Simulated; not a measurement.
Consider the formal exchange of groups at the Se–Al bond: `C[CH2][AlH][SeH]` + `CS[SiH3]` → `CS[SiH2][SeH]` + `C[CH2][AlH2]`.

Program: an electronic-structure code. Geometries: PBE0-D4/def2-TZVP. ΔE: electronic, gas phase. CCSD(T)/CBS is the MP2 limit (def2-TZVPP, def2-QZVPP) plus CCSD(T) − MP2 in def2-TZVPP, frozen cores. DFT in def2-TZVPP. B3LYP here is the variant with VWN-RPA as its local correlation; programs differ in this. For Se outer-core shells are correlated without core-valence functions, which leaves a few kJ/mol of doubt a bond. Scalar relativity is left out up to krypton. Each species was taken in one conformer, which may not be the lowest.

| level | ΔE (kcal/mol) | difference from CCSD(T)/CBS |
| --- | --- | --- |
| PBE-D4 | 15.7 | -1.0 |
| r2SCAN-D4 | 17.0 | 0.3 |
| PBE0-D4 | 16.1 | -0.6 |
| B3LYP-D4 | 16.0 | -0.7 |
| ωB97X-V | 16.2 | -0.5 |
| ωB97M-V | 16.3 | -0.4 |
| B2PLYP | 17.0 | 0.3 |
| PBE | 16.2 | -0.5 |
| r2SCAN | 17.1 | 0.4 |
| PBE0 | 16.5 | -0.2 |
| B3LYP | 16.9 | 0.2 |
| HF/def2-TZVPP | 17.9 | 1.2 |
| MP2/def2-TZVPP | 17.0 | 0.3 |
| SCS-MP2/def2-TZVPP | 17.0 | 0.3 |
| CCSD/def2-TZVPP | 17.5 | 0.8 |
| CCSD(T)/def2-TZVPP | 17.3 | 0.6 |
| HF/def2-QZVPP | 17.8 | 1.1 |
| MP2/def2-QZVPP | 16.6 | -0.1 |
| SCS-MP2/def2-QZVPP | 16.7 | 0.0 |
| HF/CBS(def2) | 17.8 | 1.1 |
| MP2/CBS(def2) | 16.3 | -0.4 |
| CCSD/CBS(def2) | 16.8 | 0.1 |
| CCSD(T)/CBS | 16.7 | 0 |

Largest T1 diagnostic among the species: 0.010.

The D4 term adds −0.9 kcal/mol with B3LYP and −0.4 kcal/mol with PBE0; it sums over pairs of atoms, weighted by their polarisabilities, and B3LYP, whose exchange is more repulsive, gets the larger term.

CCSD(T)/CBS has its own doubt, a few kJ/mol and more with outer-core shells, so smaller differences from it don't rank the levels.

Wall-clock times of runs on species here (9 to 11 atoms): PBE-D4/def2-TZVPP single point (4 runs), 1.1 to 2.9 s each; B3LYP-D4/def2-TZVPP single point (4 runs), 1.9 to 6 s each; B97M-V/def2-TZVPP single point (3 runs), 4.4 to 5.5 s each; wB97M-V/def2-TZVPP single point (4 runs), 4.9 to 14 s each; PBE0-D4/def2-TZVP relaxation (4 runs), 6.5 to 89 s each; CCSD(T)/def2-TZVPP single point (4 runs), 16 s to 3.1 min each. They ran on 2 to 4 threads of Arm Neoverse V1 or Arm Neoverse V2 (where recorded). Some hosts were shared with other jobs. The program was a development build.
